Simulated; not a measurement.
Species: Lr85+. Configuration: [Ar] (the NIST ground configuration).

Calculated with a radial shooting solver on a logarithmic mesh with Libxc functionals: non-relativistic Kohn-Sham, LDA (Slater exchange, Perdew-Wang correlation), spin-unpolarised, spherical densities, point nucleus; relativity is left out, which matters for an element this heavy.

Energy parts (hartree):
part                       energy
total                 -24125.1732
kinetic                24123.1688
electron-nucleus      -49999.8932
Hartree                 1968.6429
exchange-correlation    -217.0916

Orbitals (lengths in bohr, moments of r in powers of bohr; r(90%) holds 90 % of the orbital's charge):
orbital,occ.,eigenvalue (hartree),r(90%),<r^2>
1s,2,-4952.317,0.0261,0.0002875
2s,2,-1105.290,0.0925,0.004290
2p,6,-1084.671,0.0819,0.003135
3s,2,-456.8153,0.204,0.02279
3p,6,-448.5594,0.196,0.02036
3d,0,-435.6290,0.172,0.01480
4s,0,-247.5464,0.363,0.07528

The highest occupied level is 3p at -12205.9 eV. Virial ratio -V/T = 2.00008. Summed over all electrons, <r^2> = 0.1957 bohr^2, which gives a Langevin (diamagnetic) susceptibility term of -0.155 x 10^-6 cm^3/mol. The electron density at the nucleus is 7.886e+05 e/bohr^3. For comparison, the ionisation energy in NIST's Atomic Spectra Database is 12710 eV (theoretical). In exact Kohn-Sham theory the highest level is minus the ionisation energy, but local and semilocal functionals leave it too shallow, through self-interaction and a potential that decays too fast; potentials with the right tail come closer.

The run behind this took 0.05 s (wall time) on one thread (processor not recorded).
